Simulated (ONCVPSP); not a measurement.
**samarium: ONCV pseudisation with PBE, scalar-relativistic reference atom.**

Input for ONCVPSP 4.0.1:

```
# ATOM AND REFERENCE CONFIGURATION
# atsym  z   nc   nv     iexc    psfile
  Sm 62.00    9    4        4      upf
#
#   n    l    f
    1    0    2.00
    2    0    2.00
    2    1    6.00
    3    0    2.00
    3    1    6.00
    3    2   10.00
    4    0    2.00
    4    1    6.00
    4    2   10.00
    4    3    6.00
    5    0    2.00
    5    1    6.00
    6    0    2.00
#
# PSEUDOPOTENTIAL AND OPTIMIZATION
# lmax
    3
#
#   l,   rc,      ep,       ncon, nbas, qcut
    0    2.60    0.00    3    7    3.80
    1    1.75    0.00    4    9    4.50
    2    2.80    0.04    4    7    3.30
    3    1.10    0.00    4    9   12.80
#
# LOCAL POTENTIAL
# lloc, lpopt,  rc(5),   dvloc0
    4    5    0.85    0.00
#
# VANDERBILT-KLEINMAN-BYLANDER PROJECTORs
# l, nproj, debl
    0    2    2.80
    1    2    0.70
    2    2    3.30
    3    2    2.70
#
# MODEL CORE CHARGE
# icmod, fcfact, rcfact
    0    0.00    0.00
#
# LOG DERIVATIVE ANALYSIS
# epsh1, epsh2, depsh
   -3.00    5.00    0.02
#
# OUTPUT GRID
# rlmax, drl
    6.00    0.01
#
# TEST CONFIGURATIONS
# ncnf
    4
# nvcnf
#   n    l    f
    4
    4    3    6.00
    5    0    2.00
    5    1    6.00
    6    0    1.00
#
    4
    4    3    6.00
    5    0    2.00
    5    1    6.00
    6    0    0.00
#
    4
    4    3    5.00
    5    0    2.00
    5    1    6.00
    6    0    0.00
#
    5
    4    3    6.00
    5    0    2.00
    5    1    6.00
    6    0    1.00
    5    2    1.00
#
```

Command:

```bash
oncvpsp.x < Sm.dat > Sm.out
```

The program printed (shortened: citation, most of the input echo, consistency checks and plot data are left out):

```
[... start of the log left out ...]
    Total energies and differences
      AE_ref= -1.04272129D+04  AE_tst= -1.04269940D+04  dif=  2.19D-01
      PS_ref= -8.08608128D+01  PS_tst= -8.06422206D+01  dif=  2.19D-01
      PSP excitation error=  3.71D-04

Test configuration 2

   n   l     f        eae           eps        diff
   1   0  2.0000-1715.95786761
   2   0  2.0000 -280.80988781
   2   1  6.0000 -250.52957424
   3   0  2.0000  -61.90160557
   3   1  6.0000  -52.43726111
   3   2 10.0000  -39.63139218
   4   0  2.0000  -12.68914966
   4   1  6.0000   -9.58000331
   4   2 10.0000   -5.21961853
   4   3  6.0000   -0.57733945   -0.57949142   -2.15D-03
   5   0  2.0000   -2.08170370   -2.08063459    1.07D-03
   5   1  6.0000   -1.34253373   -1.34199344    5.40D-04

    Total energies and differences
      AE_ref= -1.04272129D+04  AE_tst= -1.04265864D+04  dif=  6.27D-01
      PS_ref= -8.08608128D+01  PS_tst= -8.02347127D+01  dif=  6.26D-01
      PSP excitation error=  4.14D-04

Test configuration 3

psatom: WARNING lschvkbb convergence error n,l,iter=   4   3   3
ea(ii),et,emin,emax -9.076842E-02 -9.984527E-02 -9.984527E-02 -9.984527E-02
run_config: WARNING for fully non-local PS atom, stg. 1
 WARNING no output for configuration 4

Test configuration 4

sratom123: lschfb convergence ERROR n,l,iter=   4   3   4
```

The run stopped because the all-electron bound-state solver failed for one shell.

The run took about 5 s on one core of a shared server CPU.
